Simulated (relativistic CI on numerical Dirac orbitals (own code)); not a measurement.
Calculated at this level of theory: Dirac-Coulomb-Breit CI, orbitals from a KLI potential per configuration, model QED, valence Slater integrals scaled by 0.85, P86 correlation estimate, and configurations built on the next ion tied to the tabulated ionisation energy (semi-empirical) (own radial code, finite nucleus).

CI space (outside the closed core [Rn]): 5f3 6d 7s2, 5f3 7s2 7d, 5f3 7s2 8s, 5f3 7s2 8p, 5f3 7s2 7p, 5f3 7s2 8d, 5f3 7s2 9s, 5f3 7s2 7f, 5f3 7s2 8f, 5f2 6d2 7s2, 5f2 6d3 7s, 5f3 6d2 7s, 5f 6d3 7s2, 5f4 7s2, 5f3 7s2 6f, 5f2 7s2 8s2, 5f 6d 7s2 8s2, 5f3 7s 8s2. Levels of other configurations are missing.

Configurations that consist of the next ion and one excited electron were tied to the tabulated ionisation energy; Rydberg ones are usually within 1,000 to 3,000 cm⁻¹ and the lowest ones within about 6,000 (9,000 in d shells), while levels on excited terms of the next ion carry the error of that term, and the other configurations can be misplaced by 10,000 cm⁻¹ or more. Rates follow the energies as ν³ (E1, M1) or ν⁵ (E2), so rates, branching and lifetimes can be off by large factors. The fine structure of a lone outer electron comes out too small, for d and f at times inverted, and misplaced configurations move strength between like terms.

Outline of the computed level scheme of U I. Lowest level of each configuration: 5f3 6d 7s2 5L°_6 at 0.0000 eV; 5f3 6d2 7s 7M°_6 at 0.2046 eV; 5f2 6d2 7s2 5L_6 at 1.0833 eV; 5f4 7s2 5I_4 at 1.1077 eV; 5f2 6d3 7s 7L_5 at 1.2058 eV; 5f3 7s2 7p 5K_5 at 1.4179 eV.

Some strong electric-dipole decays among the lowest 45 levels: 5f3 7s2 7p 5K_5 → 5f3 6d 7s2 5L°_6 (9.6e+05 s⁻¹).

Rates of lines that live on the mixing of spin multiplicities can be off by large factors.

LS names give the leading component of a level, which can be under half, so a name can repeat, a term be missing and a line seem to break the LS rules.

Run time: the run behind this needed 42 s (wall time) on one thread (processor not recorded).
